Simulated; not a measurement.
Values are calculated unless marked as measured or tabulated.
All-electron atom: Cr in [Ar] 3d4.5 4s1 4d0.5 (fractional occupations, a model configuration).

Code: a radial shooting solver on a logarithmic mesh with Libxc functionals. Model: scalar-relativistic Kohn-Sham, LDA (Slater exchange, Perdew-Zunger correlation), spin-unpolarised, spherical densities, point nucleus.

Energy parts (eV):
| part | energy |
|---|---|
| total | -28528.114 |
| kinetic | 28802.631 |
| electron-nucleus | -68042.990 |
| Hartree | 11974.260 |
| exchange-correlation | -1262.015 |

Orbitals (lengths in bohr, moments of r in powers of bohr; r(max) is where P^2 peaks; r(90%) holds 90 % of the orbital's charge):
| orbital | occ. | eigenvalue (eV) | r(90%) | <r> | r(max) |
|---|---|---|---|---|---|
| 1s | 2 | -5871.017 | 0.114 | 0.06367 | 0.04169 |
| 2s | 2 | -669.9253 | 0.456 | 0.2939 | 0.2440 |
| 2p | 6 | -564.7394 | 0.427 | 0.2602 | 0.1977 |
| 3s | 2 | -77.8777 | 1.35 | 0.9020 | 0.7766 |
| 3p | 6 | -49.6160 | 1.49 | 0.9636 | 0.7963 |
| 3d | 4.5 | -7.0073 | 2.46 | 1.375 | 0.8268 |
| 4s | 1 | -6.6110 | 4.72 | 3.128 | 2.595 |
| 4p | 0 | -2.8597 | 6.62 | 4.255 | 3.374 |
| 4d | 0.5 | -0.4464 | 21.5 | 14.56 | 13.37 |
| 5s | 0 | -1.0622 | 16.0 | 10.81 | 9.423 |

The highest occupied level is 4d at -0.446 eV. The configuration is held as typed, so some empty levels lie below it. The density falls to 0.001 e/bohr^3 at r = 4.24 bohr. Summed over all electrons, <r^2> = 152.1 bohr^2, which gives a Langevin (diamagnetic) susceptibility term of -120 x 10^-6 cm^3/mol.

Run on one thread of a shared host, so times are rough (Arm Neoverse V2): 0.1 s of CPU time, 0.1 s wall, 16 iterations on 2725 mesh points.
